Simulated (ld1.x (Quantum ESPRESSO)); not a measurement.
## What one change does to a pseudopotential (Ra, TM)

* Element: Ra (Z = 88)
* Generator: ld1.x (Quantum ESPRESSO) 7.5
* Type: norm-conserving Troullier–Martins (Kleinman–Bylander form)
* Functional: revPBE
* Relativity: scalar-relativistic
* Frozen core: [Rn]
* Valence charge: 2
* Reference configuration: 6d0 7s2 7p0
* Partial waves: 7s (bound): rc 4.20 bohr; 7p (bound, empty): rc 3.30 bohr; 6d (bound, empty): rc 3.10 bohr
* Local potential: all-electron potential smoothed inside 2.65 bohr (lloc = -1)
* Core correction: a·sin(br)/r model core inside 2.70 bohr

All-electron outer shells of the reference configuration (revPBE, scalar-relativistic, ld1.x):

| shell | level (eV) | outermost node (bohr) | outermost maximum (bohr) |
| --- | --- | --- | --- |
| 6s | -34.95 | 0.86 | 1.53 |
| 6p | -16.57 | 0.98 | 1.84 |
| 7s | -3.23 | 2.00 | 4.10 |
| 6d | -1.27 | 1.22 | 3.00 |
| 7p | -1.00 | 2.56 | 5.74 |

Change: functional PBEsol.

Cutoffs: the cutoffs (Ry, on a coarse ladder) from which the occupation-weighted sum of valence levels, in a spherical-Bessel basis at the reference potential, stays within 10 and 1 mRy of its value at 400 Ry; they do not see the model core or the augmentation charge, which bear on the density cutoff. Errors are all-electron minus pseudo energies relative to the spin-unpolarised reference configuration.

Task: What does the change do?

Result: Both files are so soft that the ladder of cutoffs tells neither apart; both files keep a bound ghost (p, s); the errors of the 7 common tests hardly move.

```csv
quantity,base,changed
"cutoff, loose",6 Ry,6 Ry
"cutoff, tight",6 Ry,6 Ry
bound ghosts,"s, p","s, p"
"error for 6d0 7s1 7p0, meV [ΔE 5.37 → 5.47 eV]",-14,-14
"error for 6d0 7s1.5 7p0, meV [ΔE 2.14 → 2.18 eV]",-2.1,-2.3
"error for 6d0 7s1 7p1, meV [ΔE 2.30 → 2.37 eV]",-16,-15
"error for 6d1 7s1 7p0, meV [ΔE 1.97 → 1.99 eV]",-19,-17
"error for 6d0 7s0 7p2, meV [ΔE 4.68 → 4.85 eV]",-76,-74
"error for 6d0.5 7s1.5 7p0, meV [ΔE 0.98 → 0.99 eV]",-5.9,-5.2
"error for 6d1 7s0 7p0, meV [ΔE 6.97 → 7.09 eV]",-37,-33
s: phases at 4.56 bohr within 0.05 rad from the reference energy up to (Ry; the scan ends near 5),0.6,0.6
p: phases at 4.56 bohr within 0.05 rad from the reference energy up to (Ry; the scan ends near 5),0.2,0.1
d: phases at 4.56 bohr within 0.05 rad from the reference energy up to (Ry; the scan ends near 5),0.9,0.9
```

Base: The cutoffs count occupied waves only; the empty 7p level needs 25 Ry at the loose tolerance. Changed file: The cutoffs count occupied waves only; the empty 7p level needs 25 Ry at the loose tolerance. A true bound ghost makes a file unfit for plane-wave use even where its test errors are small: the radial tests pick states by their node count and pass the ghost by.

Of two timed runs behind this, the shorter needed 3.4 s of wall time and the longer 4.3 s, on one thread (processor not recorded).
